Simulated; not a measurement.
PBE against PBE0 for C2H8Cl2Si2 (SMILES C[SiH2][Si@H](Cl)CCl), multiplicity 1. Each level is taken at its own relaxed geometries (where no basis is named, def2-TZVP; DFT functionals carry a dispersion term only where D3 is named).

The structure compared is the lowest at PBE0 among those that both levels reach and that pass the checks made (modes over 15 cm⁻¹, clear bonding, no singlet with degenerate open orbitals and, where defined, T1 under 0.022 for singlets or 0.03 for open shells and <S²> within 0.1 of the pure value). Its geometry at PBE0:

```xyz
14

C     -2.5238     0.3117    -0.1780
Si    -0.9814    -0.5801     0.4043
Si     0.9378     0.6501    -0.1520
Cl     0.7621     1.2779    -2.1248
C      2.5186    -0.3673    -0.0417
Cl     2.6746    -0.8956     1.6594
H     -2.6332     1.2731     0.3284
H     -2.4802     0.4961    -1.2533
H     -3.4126    -0.2870     0.0333
H     -1.0167    -0.7971     1.8761
H     -0.8570    -1.9087    -0.2599
H      1.1201     1.8720     0.6725
H      3.4053     0.2133    -0.2964
H      2.4864    -1.2585    -0.6678
```
Charge 0, spin multiplicity 1.

| quantity | PBE | PBE0 | PBE − PBE0 |
|---|---|---|---|
| [SiH3][SiH2][C@H](Cl)CCl (C1) above C[SiH2][Si@H](Cl)CCl (C1) (kcal/mol) | 46.2 | 47.4 | -1.2 |
| mean Cl–C bond (Å) | 1.807 | 1.788 | +0.019 |
| mean Cl–Si bond (Å) | 2.095 | 2.078 | +0.017 |
| mean C–H bond (Å) | 1.098 | 1.091 | +0.007 |
| mean C–Si bond (Å) | 1.891 | 1.879 | +0.012 |
| mean Si–H bond (Å) | 1.498 | 1.488 | +0.010 |
| mean Si–Si bond (Å) | 2.356 | 2.347 | +0.010 |
| highest mode (cm⁻¹) | 3076 | 3162 | -86 |
| harmonic zero-point energy (kcal/mol) | 56.74 | 58.55 | -1.80 |

Energy differences are electronic, without zero-point terms. The ab initio and DFT runs are restricted. Only some starts were tried; other isomers or loose complexes may lie lower. Modes are matched by rank, not by symmetry. 

PBE0 is itself an approximate functional, so these are differences between two approximations. Differences are taken before rounding.
Bonds are judged by distance (1.2 times the sum of covalent radii, 1.32 for bridging hydrogen, 1.5 where pieces are held stiffly; atoms across a flat four-ring of two O, N, S or halogen bridges, and doubly bridged s-block atoms, are not joined).
